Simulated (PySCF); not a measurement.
Choosing a molecule for a target property.

Each SMILES stands for a single optimised conformer of the isolated species (atoms past krypton carry core potentials, spin–orbit coupling is left out). Electronic properties by PySCF.

Dipoles, sizes and rotational constants follow the conformer. The torsions of the flexible species, by atom-mapped SMILES:
- `[SiH3:1][O:2][CH:3]=[C:4]=[S:5]`: Si1–O2–C3–C4 0°

(1) Wanted: HOMO–LUMO gap above 8 eV (PBE0/def2-SVPD) and electronic spatial extent ⟨r²⟩ about the centre of nuclear charge above 880 bohr² (PBE0/def2-SVPD), at PBE0-D3(BJ)/def2-SVP geometries. Which candidate meets both?
A. `[SiH3]OC=C=S`
B. `C1=CC2=CC=CC3=C2C(=C1)C=C3`
C. `N#[C][Ge]([C]#N)([C]#N)[C]#N`
D. `[CH3][Zn][C](F)(F)F`

(2) Wanted: lowest singlet excitation between 2 eV and 5 eV (TDDFT PBE0/def2-SVPD) and dipole moment below 0.9 D (PBE0/def2-SVPD), at PBE0-D3(BJ)/def2-SVP geometries. Which candidate meets both?
A. `N#[C][Ge]([C]#N)([C]#N)[C]#N`
B. `c1cc2c3c(C=C2)cccc3c1`
C. `[SiH3]OC=C=S`
D. `[CH2]=[Ta]([Cl])([Cl])[Cl]`

(3) Wanted: HOMO energy above -6.2 eV (PBE0/def2-SVPD) and lowest triplet excitation (Tamm–Dancoff) below 4 eV (TDA PBE0/def2-SVPD), at PBE0-D3(BJ)/def2-SVP geometries. Which candidate meets both?
A. `[NH]=[Ta]([OH])([OH])[OH]`
B. `[CH2]=[Ta]([Cl])([Cl])[Cl]`
C. `[CH3][Zn][C](F)(F)F`
D. `[C]([Ge]([C]#N)([C]#N)[C]#N)#N`
E. `C1=CC2=CC=CC3=C2C(=C1)C=C3`
F. `[SiH3]OC=C=S`

## Answers

(1) C. Computed values:
```csv
species,HOMO–LUMO gap,electronic spatial extent ⟨r²⟩ about the centre of nuclear charge
[SiH3]OC=C=S,3.32 eV,851 bohr²
C1=CC2=CC=CC3=C2C(=C1)C=C3,4.21 eV,1653 bohr²
[CH3][Zn][C](F)(F)F,7.37 eV,912 bohr²
N#[C][Ge]([C]#N)([C]#N)[C]#N,8.56 eV,1402 bohr²
```

(2) B. Computed values:
| species | lowest singlet excitation | dipole moment |
| --- | --- | --- |
| [SiH3]OC=C=S | 1.56 eV | 0.74 D |
| [CH2]=[Ta]([Cl])([Cl])[Cl] | 2.40 eV | 0.96 D |
| c1cc2c3c(C=C2)cccc3c1 | 3.14 eV | 0.35 D |
| N#[C][Ge]([C]#N)([C]#N)[C]#N | 6.69 eV | 0.00 D |

(3) F. Computed values:
| species | HOMO energy | lowest triplet excitation (Tamm–Dancoff) |
| --- | --- | --- |
| [C]([Ge]([C]#N)([C]#N)[C]#N)#N | -11.39 eV | 5.56 eV |
| [CH3][Zn][C](F)(F)F | -8.04 eV | 5.67 eV |
| [NH]=[Ta]([OH])([OH])[OH] | -7.81 eV | 5.19 eV |
| [CH2]=[Ta]([Cl])([Cl])[Cl] | -7.09 eV | 2.07 eV |
| C1=CC2=CC=CC3=C2C(=C1)C=C3 | -6.39 eV | 2.34 eV |
| [SiH3]OC=C=S | -6.10 eV | 1.13 eV |

Time and hardware: 6 timed runs behind this (TDDFT PBE0/def2-SVPD; inputs of 7 to 20 atoms) took 16 s to 3.3 min of wall time each (median 39 s), on 1 to 2 threads of Intel Xeon at 2.5 GHz or Intel Xeon at 2.6 GHz (where recorded). Some hosts were shared with other jobs.
